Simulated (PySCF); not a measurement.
Compound: C₅H₁₅NSi₂.
SMILES with atom numbers: `[CH3:1]/[CH:2]=[CH:3]/[CH2:4][SiH2:5][SiH2:6][NH:7][CH3:8]` (hydrogens: H9, H10, H11 on C1; H12 on C2; H13 on C3; H14, H15 on C4; H16, H17 on Si5; H18, H19 on Si6; H20 on N7; H21, H22, H23 on C8)

The same species was optimised twice, with GFN2-xTB and with PBE0-D3(BJ)/def2-SVP (PySCF), and the same property calculations (PySCF, gas phase) were run on both structures.

```csv
coordinate,GFN2-xTB,PBE0-D3(BJ)/def2-SVP,change
Si5–Si6 (Å),2.309,2.352,+0.043
C2=C3 (Å),1.324,1.339,+0.015
Si6–N7 (Å),1.724,1.737,+0.013
C4–Si5 (Å),1.916,1.903,-0.013
C3–C4 (Å),1.485,1.494,+0.009
C1–C2 (Å),1.493,1.492,-0.001
N7–C8 (Å),1.442,1.442,0.000
Si5–Si6–N7 (°),107.6,110.9,+3.3
C4–Si5–Si6 (°),108.4,107.1,-1.3
Si6–N7–C8 (°),123.9,125.0,+1.1
C3–C4–Si5 (°),109.9,109.0,-0.9
C2–C3–C4 (°),124.9,125.4,+0.5
C1–C2–C3 (°),124.8,125.2,+0.4
C2–C3–C4–Si5 (°),-100,-102,-2
C3–C4–Si5–Si6 (°),61,53,-8
C4–Si5–Si6–N7 (°),-174,167,-19
Si5–Si6–N7–C8 (°),-54,-54,0
```

Rotational constants: A = 2322, B = 643.7, C = 534.2 MHz (GFN2-xTB) against A = 2204, B = 660.0, C = 537.1 MHz (PBE0-D3(BJ)/def2-SVP). Point groups within 0.08 Å: C1 and C1.

On the GFN2-xTB structure: HOMO (eV) -6.54 [PBE0/pcSseg-1]; LUMO (eV) -0.16 [PBE0/pcSseg-1]; dipole (D) 0.84 [PBE0/pcSseg-1]; GIAO shielding of C1 (ppm) 165.1 [PBE0/pcSseg-1]; GIAO shielding of C2 (ppm) 55.2 [PBE0/pcSseg-1]; GIAO shielding of C3 (ppm) 49.5 [PBE0/pcSseg-1]; GIAO shielding of C4 (ppm) 169.6 [PBE0/pcSseg-1]; GIAO shielding of Si5 (ppm) 427.2 [PBE0/pcSseg-1]; GIAO shielding of Si6 (ppm) 397.4 [PBE0/pcSseg-1]; GIAO shielding of N7 (ppm) 260.4 [PBE0/pcSseg-1]; GIAO shielding of C8 (ppm) 151.2 [PBE0/pcSseg-1].

Q: What do these properties become on the PBE0-D3(BJ)/def2-SVP structure?

A: 
| property | level | on GFN2-xTB | on PBE0-D3(BJ)/def2-SVP | change |
| --- | --- | --- | --- | --- |
| HOMO (eV) | PBE0/pcSseg-1 | -6.54 | -6.48 | +0.06 |
| LUMO (eV) | PBE0/pcSseg-1 | -0.16 | 0.19 | +0.35 |
| dipole (D) | PBE0/pcSseg-1 | 0.84 | 0.84 | 0.00 |
| energy, GFN2-xTB geometry as zero (kcal/mol) | PBE0/pcSseg-1 | 0.0 | -3.5 | -3.5 |
| GIAO shielding of C1 (ppm) | PBE0/pcSseg-1 | 165.1 | 163.6 | -1.5 |
| GIAO shielding of C2 (ppm) | PBE0/pcSseg-1 | 55.2 | 52.2 | -3.0 |
| GIAO shielding of C3 (ppm) | PBE0/pcSseg-1 | 49.5 | 48.1 | -1.4 |
| GIAO shielding of C4 (ppm) | PBE0/pcSseg-1 | 169.6 | 168.3 | -1.3 |
| GIAO shielding of Si5 (ppm) | PBE0/pcSseg-1 | 427.2 | 430.1 | +2.9 |
| GIAO shielding of Si6 (ppm) | PBE0/pcSseg-1 | 397.4 | 394.9 | -2.5 |
| GIAO shielding of N7 (ppm) | PBE0/pcSseg-1 | 260.4 | 261.2 | +0.8 |
| GIAO shielding of C8 (ppm) | PBE0/pcSseg-1 | 151.2 | 151.4 | +0.2 |

The heavy atoms differ by 0.242 Å rms after alignment. Among bonds between heavy atoms Si5–Si6 changes most (+0.043 Å). Changes are differences of the printed values. Neither structure is proved a minimum here.

Conformer computed: `[CH3:1]/[CH:2]=[CH:3]/[CH2:4][SiH2:5][SiH2:6][NH:7][CH3:8]`: C2–C3–C4–Si5 -102°, C3–C4–Si5–Si6 53°, C4–Si5–Si6–N7 167°, Si5–Si6–N7–C8 -54°.

Wall time of the runs with 23 atoms in the input: PBE0/pcSseg-1 NMR shielding (2 runs), 22 to 70 s each; PBE0-D3(BJ)/def2-SVP geometry optimisation, 2.3 min. They ran on one thread of AMD EPYC 9R45 (where recorded). The times give a sense of scale, and aren't a controlled comparison. Some hosts were shared with other jobs.
